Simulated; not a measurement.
Program: an electronic-structure code. Geometries: PBE0-D4/def2-TZVP. ΔE: electronic, gas phase. CCSD(T)/CBS is the MP2 limit (def2-TZVPP, def2-QZVPP) plus CCSD(T) − MP2 in def2-TZVPP, frozen cores. This one scheme is used for every species. Functionals use def2-TZVPP. For Ga outer-core shells are correlated without core-valence functions, which leaves a few kJ/mol of doubt a bond. Scalar relativity is left out up to krypton. One conformer a species, not always the lowest. Close contacts that the SMILES don't draw, and that count in the energies: Cl···Ga 2.74 Å in `[CH3][GaH][CH2]Cl`.

Consider the formal exchange of groups at a C–Cl bond: `[CH3][GaH][CH2]Cl` + CH₄ → `C[CH2][GaH][CH3]` + HCl.

```
            species  BHLYP-D4 energy (Eh)
`[CH3][GaH][CH2]Cl`           -2464.84149
                CH₄             -40.50336
 `C[CH2][GaH][CH3]`           -2044.52854
                HCl            -460.81729
```

**Question.** Work out ΔE.

**Answer.** ΔE = (-2044.52854) + (-460.81729) − (-2464.84149) − (-40.50336) = -0.00098 Eh = -2.6 kJ/mol. CCSD(T)/CBS gives -4.9 kJ/mol.

Largest T1 diagnostic among the species: 0.011.

From r2SCAN to r2SCAN0 (25 % exact exchange), in def2-TZVPP and without D4, ΔE moves by −3.8 kJ/mol. At CCSD(T), def2-SVP lies −7.8 kJ/mol from the extrapolated value and def2-TZVPP −1.7 kJ/mol. Leaving LDA and LC-ωPBE aside and taking each functional with its dispersion term where it has one, the values, not all of them listed here, spread over 8.6 kJ/mol, from PBE-QIDH to BLYP-D4. LDA lies −6.2 kJ/mol from PBE without D4.

Wall-clock times of runs on species here (2 to 13 atoms): BLYP-D4/def2-TZVPP single point (4 runs), 0.2 to 1.9 s each on 2 to 4 threads; LC-wPBE/def2-TZVPP single point, 2.3 s on 4 threads; PBE0-D4/def2-TZVP relaxation (4 runs), 0.65 to 77 s each on 2 to 4 threads; PBE0-D4/def2-TZVP vibrational analysis (4 runs), 1.5 s to 2.6 min each on 2 to 4 threads. The processor was Arm Neoverse V2 (where recorded). Some hosts were shared, so the times are rough. The program was a development build.
